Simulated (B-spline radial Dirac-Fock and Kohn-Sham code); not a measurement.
## X-ray scattering factor of Re⁵²⁺

System: Re⁵²⁺ in the configuration 1s2 2s2 2p6 3s2 3p6 3d5.

Input file task.json (cfg lists n, l and occupation; rrms is the nuclear radius in fm):

```json
{"items": [{
  "Z": 75,
  "q": 52,
  "cfg": [[1, 0, 2], [2, 0, 2], [2, 1, 6], [3, 0, 2], [3, 1, 6], [3, 2, 5]],
  "A": 187,
  "rrms": 5.3698,
  "do": ["scatter"],
  "s": [0.0, 0.09, 0.11, 0.13, 0.15, 0.18, 0.22, 0.26, 0.31, 0.37, 0.44, 0.53, 0.64, 0.76, 0.91, 1.09, 1.31, 1.57, 1.88, 2.25, 2.69, 3.22, 3.85],
  "pz": [0, 0.1, 0.2, 0.3, 0.4, 0.5, 0.6, 0.8, 1.0, 1.2, 1.4, 1.6, 1.8, 2.0, 2.5, 3.0, 4.0, 5.0, 7.0, 10.0, 15.0, 20.0, 30.0, 40.0, 60.0, 100.0],
  "hv_scatter": [1000, 8047.8, 10000, 20000, 50000, 100000, 200000, 1000000]
}]}
```

Command: `python xray_run.py task.json out`

Level of theory: Dirac-Fock densities; a radial B-spline solver. f₀ is the Fourier transform of the spherical electron density, S the Waller-Hartree incoherent function, and s = sin θ/λ.

```
s (Å⁻¹)      f₀       S
      0  23.000   0.000
   0.09  22.968   0.029
   0.11  22.953   0.044
   0.13  22.934   0.061
   0.15  22.912   0.081
   0.18  22.873   0.117
   0.22  22.811   0.175
   0.26  22.737   0.243
   0.31  22.628   0.344
   0.37  22.472   0.487
   0.44  22.259   0.682
   0.53  21.935   0.976
   0.64  21.471   1.395
   0.76  20.886   1.917
   0.91  20.057   2.647
   1.09  18.948   3.605
   1.31  17.484   4.842
   1.57  15.694   6.318
   1.88  13.618   7.996
   2.25  11.399   9.792
   2.69   9.279  11.587
   3.22   7.487  13.310
   3.85   6.184  14.890
```

f₀ starts at the number of electrons, 23, and has fallen to half at s ≈ 2.23 Å⁻¹. The sum of ⟨r²⟩ over the electrons is 0.5319 bohr².

Values without a named source are computed, but for edge energies of neutral atoms, which are taken from tables.
